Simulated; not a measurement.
Two isomers of CH7BGeOSi: A = `CB1O[SiH]1[GeH3]`, B = `B[SiH]([GeH3])C=O`.

Gas-phase electronic energies from the program, PBE0-D4/def2-TZVP geometries. CCSD(T)/CBS adds triple-zeta CCSD(T) − MP2 to the extrapolated MP2 energy (def2 sets, frozen cores). DFT in def2-TZVPP. B3LYP here is the variant with VWN-RPA as its local correlation; programs differ in this. For Ge outer-core shells are correlated without core-valence functions, which leaves a few kJ/mol of doubt a bond. Scalar relativity is left out up to krypton. One conformer a species, not always the lowest.

Task: Which isomer does CCSD(T)/CBS put lower? Give the gap. (Estimate.)

Result: the program gave: A, by 274.3 kJ/mol.

Task: Give E(B) − E(A) in kJ/mol with MP2/def2-TZVPP, CCSD(T)/def2-TZVPP, HF/def2-TZVPP, B3LYP, ωB97M-V, r2SCAN-D4, PBE0-D4. (Estimate.)

Result: The calculation gave: MP2/def2-TZVPP 287.3, CCSD(T)/def2-TZVPP 270.4, HF/def2-TZVPP 241.3, B3LYP 263.4, ωB97M-V 278.2, r2SCAN-D4 277.4, PBE0-D4 275.2. None reverses the order clearly.

Largest T1 diagnostic: 0.015.

The D4 term adds −3.4 kJ/mol with B3LYP and −2.0 kJ/mol with PBE0; it sums over pairs of atoms, weighted by their polarisabilities, and B3LYP, whose exchange is more repulsive, gets the larger term. In def2-TZVPP, CCSD(T) changes the Hartree–Fock value by +29.1 kJ/mol (the triples alone add +2.0 kJ/mol) and MP2 changes it by +46.0 kJ/mol.

Wall-clock times of runs on species here (12 atoms): PBE0-D4/def2-TZVPP single point (2 runs), 4 to 4.1 s each; r2SCAN-D4/def2-TZVPP single point (2 runs), 6 to 6.5 s each; PBE0-D4/def2-TZVP relaxation (2 runs), 69 s to 1.8 min each; CCSD(T)/def2-TZVPP single point (2 runs), 5.1 to 5.6 min each. They ran on 4 threads of AMD EPYC 7R43 or Arm Neoverse V2. The hosts were shared, so the times are rough. The program was a development build.
